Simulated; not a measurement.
Reactions of `C[O][Al]([F])[F]`.

Isolated molecules relaxed with PBE0-D4/def2-TZVP; ΔE leaves out vibrations. CCSD(T)/CBS is the MP2 limit (def2-TZVPP, def2-QZVPP) plus CCSD(T) − MP2 in def2-TZVPP, frozen cores. This one scheme is used for every species. DFT in def2-TZVPP. For Br, Se outer-core shells are correlated without core-valence functions, which leaves a few kJ/mol of doubt a bond. Scalar relativity is left out up to krypton. One conformer a species, not always the lowest.

```
                                                                                 reaction  ωB97M-V (kJ/mol)  CCSD(T)/CBS(def2) (kJ/mol)
                             `C[O][Al]([F])[F]` + `N=C=O` → `O=C=[N][Al]([F])[F]` + CH₃OH                -8                          -9
                    `C[O][Al]([F])[F]` + `C=C(Cl)CC` → `C[CH2][Al]([F])[F]` + `C=C(Cl)OC`               152                         164
                             `C[O][Al]([F])[F]` + `C[SiH3]` → `[F][AlH][F]` + `CO[SiH2]C`                29                          32
                              `C[O][Al]([F])[F]` + `C[SeH]` → `C[Se][Al]([F])[F]` + CH₃OH                16                          14
`C[O][Al]([F])[F]` + `C[O][Al]([OH])[SiH3]` → `C[O][Al]([F])[O]C` + `[OH][Al]([F])[SiH3]`                -1                           0
  `C[O][Al]([F])[F]` + `C[Se][Al]([Cl])[Cl]` → `C[Se][Al]([F])[F]` + `C[O][Al]([Cl])[Cl]`                -2                           1
          `C[O][Al]([F])[F]` + `F[SiH2][SiH2]Cl` → `[F][Al]([F])[F]` + `CO[SiH2][SiH2]Cl`                -7                         -11
`C[O][Al]([F])[F]` + `C[SiH2][SiH](F)[SiH3]` → `C[SiH2][Al]([F])[F]` + `CO[SiH](F)[SiH3]`                 1                           4
                          `C[O][Al]([F])[F]` + `NB(F)Br` → `C[O][Al]([F])[Br]` + `NB(F)F`               -50                         -46
                           `C[O][Al]([F])[F]` + `CC(C)S` → `CSC(C)C` + `[OH][Al]([F])[F]`               -52                         -56
```

Largest T1 diagnostic: 0.018, for `N=C=O`.

Wall-clock times of runs on species here (4 to 15 atoms): PBE0-D4/def2-TZVPP single point (29 runs), 0.35 to 4.6 s each on 2 to 4 threads, plus one NVIDIA H100 GPU for one of the runs; wB97M-V/def2-TZVPP single point (29 runs), 0.95 to 16 s each on 2 to 4 threads, plus one NVIDIA H100 GPU for one of the runs; CCSD(T)/def2-QZVPP single point (6 runs), 11 to 87 s each on 2 to 4 threads, plus one NVIDIA H100 GPU for 3 of the runs; PBE0-D4/def2-TZVP vibrational analysis (24 runs), 16 s to 4.4 min each on 2 to 4 threads. They ran on various AMD EPYC and Arm Neoverse processors (where recorded). Some hosts and some GPUs were shared, and the program was a development build.
